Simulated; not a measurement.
Species: At-. Configuration: [Rn]. All-electron calculation, scalar-relativistic Kohn-Sham, LDA (Slater exchange, VWN5 correlation), spin-polarised, spherical densities, finite nucleus; Fermi nuclear charge, rms radius 5.5391 fm; Watson sphere of charge +1 and radius 5.29 bohr. Program: a radial shooting solver on a logarithmic mesh with Libxc functionals.

Normalised radial functions P(r) = r R(r), r in bohr:

| r | 5d | 6s | 6p |
|---|---|---|---|
| 0.002772 | 0.0002 | 0.0772 | 0.0054 |
| 0.003757 | 0.0005 | 0.0876 | 0.0087 |
| 0.005132 | 0.0011 | 0.0949 | 0.0141 |
| 0.006956 | 0.0025 | 0.0948 | 0.0223 |
| 0.009502 | 0.0057 | 0.0822 | 0.0347 |
| 0.01288 | 0.0124 | 0.0524 | 0.0513 |
| 0.01759 | 0.0265 | 0.0006 | 0.0722 |
| 0.02384 | 0.0535 | -0.0652 | 0.0920 |
| 0.03257 | 0.1037 | -0.1273 | 0.1014 |
| 0.04415 | 0.1818 | -0.1442 | 0.0843 |
| 0.06031 | 0.2867 | -0.0757 | 0.0251 |
| 0.08174 | 0.3753 | 0.0701 | -0.0652 |
| 0.1117 | 0.3648 | 0.1986 | -0.1369 |
| 0.1513 | 0.1612 | 0.1474 | -0.1048 |
| 0.2068 | -0.2278 | -0.1094 | 0.0535 |
| 0.2802 | -0.5398 | -0.2916 | 0.1942 |
| 0.3828 | -0.4391 | -0.0940 | 0.1215 |
| 0.5188 | 0.1303 | 0.3172 | -0.1441 |
| 0.7088 | 0.8056 | 0.3990 | -0.3130 |
| 0.9606 | 1.0774 | -0.0657 | -0.1360 |
| 1.312 | 0.8662 | -0.6519 | 0.2781 |
| 1.779 | 0.4731 | -0.8354 | 0.5940 |
| 2.43 | 0.1712 | -0.6121 | 0.6510 |
| 3.293 | 0.0413 | -0.2963 | 0.5060 |
| 4.499 | 0.0056 | -0.0915 | 0.2996 |
| 6.097 | 0.0004 | -0.0175 | 0.1336 |
| 8.329 | 0.0000 | -0.0016 | 0.0374 |

5d: eigenvalue -37.128 eV, 2 radial nodes at r = 0.174, 0.490 bohr, <r> = 1.12 bohr, 90 % of the charge inside 1.67 bohr. 6s: eigenvalue -17.275 eV, 5 radial nodes at r = 0.0176, 0.0715, 0.184, 0.411, 0.930 bohr, <r> = 1.97 bohr, 90 % of the charge inside 2.88 bohr. 6p: eigenvalue -5.058 eV, 4 radial nodes at r = 0.0661, 0.189, 0.445, 1.07 bohr, <r> = 2.83 bohr, 90 % of the charge inside 4.38 bohr.

Cost: the calculation behind this took 0.71 s of wall time on one thread (processor not recorded).
